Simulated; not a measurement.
Reactions of CH3NSTe (`N=C(S)[TeH]`).

Isolated molecules relaxed with PBE0-D4/def2-TZVP; ΔE leaves out vibrations. CCSD(T)/CBS adds triple-zeta CCSD(T) − MP2 to the extrapolated MP2 energy (def2 sets, frozen cores). This one scheme is used for every species. Functionals use def2-TZVPP. Elements past krypton have def2 core potentials. For Ge, In, Te outer-core shells are correlated without core-valence functions, which leaves a few kJ/mol of doubt a bond. Scalar relativity is left out up to krypton. One conformer a species, not always the lowest.

| reaction | HF/CBS(def2) (eV) | B2PLYP (eV) | ωB97M-V (eV) |
| --- | --- | --- | --- |
| `N=C(S)[TeH]` + `C=[CH][GeH3]` → `C=[C]([GeH3])[TeH]` + `N=CS` | -0.07 | -0.05 | -0.07 |
| `N=C(S)[TeH]` + SiH₄ → `[SiH3][TeH]` + `N=CS` | -1.08 | -0.89 | -0.94 |
| `N=C(S)[TeH]` + H₂ → `N=CS` + H₂Te | -0.93 | -0.57 | -0.59 |
| `N=C(S)[TeH]` + `C[BH][InH2]` → `[InH2][BH][TeH]` + `CC(=N)S` | -1.09 | -1.04 | -1.02 |
| `N=C(S)[TeH]` + `C[SiH2]F` → `F[SiH2]C[TeH]` + `N=CS` | -0.03 | 0.08 | 0.03 |
| `N=C(S)[TeH]` + `C=N` → `C=NC(=N)S` + H₂Te | -0.26 | -0.12 | -0.17 |
| `N=C(S)[TeH]` + SiH₄ → `N=C([SiH3])[TeH]` + H₂S | -0.26 | -0.20 | -0.23 |
| `N=C(S)[TeH]` + `FC1C=N1` → `FC1N=C1[TeH]` + `N=CS` | -0.29 | -0.27 | -0.23 |
| `N=C(S)[TeH]` + NH₃ → `N=C(N)[TeH]` + H₂S | -0.37 | -0.28 | -0.28 |
| `N=C(S)[TeH]` + `C=O` → `O=C[TeH]` + `N=CS` | -0.31 | -0.37 | -0.32 |

(1) Give the CCSD(T)/CBS values in the same order. (An estimate is asked.)

Largest T1 diagnostic: 0.016, for `O=C[TeH]`.

Answers

(1) The program gave: -0.07, -0.89, -0.47, -1.10, 0.05, -0.05, -0.25, -0.20, -0.20, -0.27 eV.

Wall times of runs on species here (2 to 10 atoms): PBE0-D4/def2-TZVPP single point (23 runs), 0.05 to 4.1 s each; wB97M-V/def2-TZVPP single point (23 runs), 0.15 to 16 s each; PBE0-D4/def2-TZVP relaxation (23 runs), 0.15 s to 2 min each; PBE0-D4/def2-TZVP vibrational analysis (19 runs), 0.15 s to 3.1 min each. They ran on 2 to 4 threads of various AMD EPYC and Arm Neoverse processors (where recorded). Some hosts were shared, and the program was a development build.
